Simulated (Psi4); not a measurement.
The Psi4 input:
```
memory 2 GB

molecule {
1 3
  P     0.00000000    0.00000000    0.00000000
}

set basis cc-pvdz
set reference uhf

energy('lccd')
print_variables()
```

Question: Estimate the total energy that Psi4 with LCCD/cc-pVDZ returns for this input.

Answer: -340.4229 Eh

Question: Predict the number of basis functions from LCCD/cc-pVDZ.

Answer: 18

Question: Estimate the SCF-reference <S^2> that LCCD/cc-pVDZ returns for this input.

Answer: 2.010

Question: Predict the MP2 correlation energy from LCCD/cc-pVDZ.

Answer: -0.0554 Eh

These values belong to the state on which the SCF converged, which isn't shown to be the lowest.
